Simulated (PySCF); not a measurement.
These are PBE-D3(BJ)/def2-TZVP // r2SCAN-D4/def2-SVP run with PySCF values and carry that method's errors. All species are isolated molecules in the gas phase. One relaxed conformer stands for a flexible species; it need not be the lowest. 

Reference species: [W(NH2)5(CH3)] (neutral, multiplicity 1).

```json
{
  "charge on the central atom (Mulliken)": "1.10 e",
  "HOMO": "-5.04 eV",
  "HOMO–LUMO gap": "2.90 eV",
  "LUMO": "-2.14 eV"
}
```

After one change: the charge on the central atom (Mulliken) falls by 0.27 e; the HOMO decreases by 0.07 eV; the HOMO–LUMO gap goes up by 0.46 eV; the LUMO increases by 0.39 eV.

Problem. Which change was made? The new species is one of these.
(A) [W(NH2)2(CH3)4]
(B) [W(NH2)4(CH3)2]
(C) [W(NH2)3(CH3)3]
(D) [W(NH2)6]

Solution. D, [W(NH2)6]
